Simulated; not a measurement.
Results of a calculation; reference values are marked as such.
All-electron atom: Bk2+ in [Rn] 5f9.

Code: a radial shooting solver on a logarithmic mesh with Libxc functionals. Model: scalar-relativistic Kohn-Sham, PBE, spin-unpolarised, spherical densities, point nucleus.

Energy parts (hartree):
| part | energy |
|---|---|
| total | -32076.7612 |
| kinetic | 38746.7556 |
| electron-nucleus | -82098.5495 |
| Hartree | 11794.9292 |
| exchange-correlation | -519.8965 |

Orbitals (lengths in bohr, moments of r in powers of bohr; <r^-3> diverges for s and p1/2; r(90%) holds 90 % of the orbital's charge):
orbital  occ.  eigenvalue (hartree)  <r^-3>  r(90%)
1s          2             -4865.104       -  0.0234
2s          2             -928.9252       -  0.0826
2p          6             -755.3064   59770  0.0819
3s          2             -238.8283       -   0.200
3p          6             -191.2845   14810   0.212
3d         10             -153.6678    1561   0.200
4s          2             -63.06474       -   0.419
4p          6             -47.58698    4005   0.460
4d         10             -33.27133   388.9   0.487
4f         14             -18.51993   88.87   0.495
5s          2             -14.68783       -   0.846
5p          6              -9.78754    1004   0.965
5d         10              -4.97566   81.07    1.15
5f          9              -0.64713   8.854    1.99
6s          2              -2.52150       -    1.89
6p          6              -1.39000   150.6    2.42

The highest occupied level is 5f at -17.609 eV. The density falls to 0.001 e/bohr^3 at r = 3.62 bohr. Summed over all electrons, <r^2> = 54.78 bohr^2, which gives a Langevin (diamagnetic) susceptibility term of -43.4 x 10^-6 cm^3/mol. For comparison, the ionisation energy in NIST's Atomic Spectra Database is 21.6 eV (semi-empirical). In exact Kohn-Sham theory the highest level is minus the ionisation energy, but local and semilocal functionals leave it too shallow, through self-interaction and a potential that decays too fast; potentials with the right tail come closer.

Beside tabulated values, note that spin-unpolarised runs miss the spin-polarisation part of the exchange energy of open shells, and scalar-relativistic runs lack spin-orbit coupling.

Run time: the run behind this took 0.15 s (wall time) on one thread (processor not recorded).
